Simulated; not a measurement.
The numbers below are computed, except where a source is named.
Task: The nobelium ion No+ is in [Rn] 5f14 7s1. Level of theory: Dirac Kohn-Sham, relativistic LDA (MacDonald-Vosko exchange, VWN5 correlation), spin-unpolarised, spherical densities, finite nucleus; Fermi nuclear charge, rms radius of each element as measured or else 0.836 A^(1/3) + 0.57 fm (a radial shooting solver on a logarithmic mesh with Libxc functionals). Sub-shells are occupied by j as written (lower j first in brackets). One electron is removed from 6p3/2, 5f7/2, 7s1/2, 5f5/2 in turn, with full relaxation. Which removal costs least, and what does each cost?

Result: 7s1/2 13.135 eV; 5f7/2 19.114 eV; 5f5/2 21.580 eV; 6p3/2 35.147 eV. The 7s1/2 electron leaves first.

Cost: 5 timed runs behind this needed 0.15 to 0.16 s of wall time each (median 0.15 s), on one thread (processor not recorded).
